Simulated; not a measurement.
C₄H₁₂Al₂F₂, singlet, geometry from GFN2-xTB (such geometries of metal compounds can be far from the true shape). Base run: the program with B3LYP/STO-3G.

The input:
Input:
```yaml
crystal:
  periodic: [false, false, false]
  atoms:
    - {symbol: Al, position_ang: [1.43967020, -0.01362501, 0.01949163]}
    - {symbol: Al, position_ang: [-1.43920895, 0.01310938, -0.01903581]}
    - {symbol: F, position_ang: [0.01185166, 1.16685794, 0.00427857]}
    - {symbol: C, position_ang: [2.18634289, -0.02659944, 1.85547841]}
    - {symbol: H, position_ang: [1.90740165, -0.91763179, 2.42783060]}
    - {symbol: H, position_ang: [1.87060456, 0.83335597, 2.45563752]}
    - {symbol: H, position_ang: [3.27852063, -0.00364946, 1.83399262]}
    - {symbol: C, position_ang: [2.15181892, -0.01433192, -1.83067662]}
    - {symbol: H, position_ang: [2.83795678, -0.84446631, -2.01856663]}
    - {symbol: H, position_ang: [2.71063360, 0.89545855, -2.06741760]}
    - {symbol: H, position_ang: [1.35376688, -0.09271528, -2.57861186]}
    - {symbol: F, position_ang: [-0.01174692, -1.16724441, 0.00113466]}
    - {symbol: C, position_ang: [-2.15999064, 0.02046430, 1.82763452]}
    - {symbol: H, position_ang: [-2.81557277, -0.83147543, 2.02728951]}
    - {symbol: H, position_ang: [-2.75395315, 0.91251426, 2.04490408]}
    - {symbol: H, position_ang: [-1.36377841, -0.01508398, 2.58074139]}
    - {symbol: C, position_ang: [-2.17870622, 0.02134050, -1.85800141]}
    - {symbol: H, position_ang: [-1.96334345, -0.89847893, -2.41182548]}
    - {symbol: H, position_ang: [-1.79947209, 0.84437633, -2.47308341]}
    - {symbol: H, position_ang: [-3.26649274, 0.12273712, -1.84214460]}
basis:
  gaussian:
    orbitals: STO-3G
hamiltonian:
  xc: b3lyp
```

Each row names what was changed in the base input (with any setting that the change needs).

```tsv
change	E (Eh)
base	-833.86780
functional = B2GP-PLYP	-832.87517
functional = blyp	-833.60960
functional = wB97M-V	-833.87022
functional = wB97X	-833.80955
functional = PBE-QIDH	-832.78781
functional = SVWN5	-828.84916
functional = revpbe	-833.64127
functional = cam_b3lyp	-833.64710
functional = blyp; dispersion = d3bj	-833.64295
functional = lc_wpbe	-833.46069
functional = PBE0-DH	-833.16683
functional = B2PLYP	-833.07375
```

Total energies compare only within one method and basis.
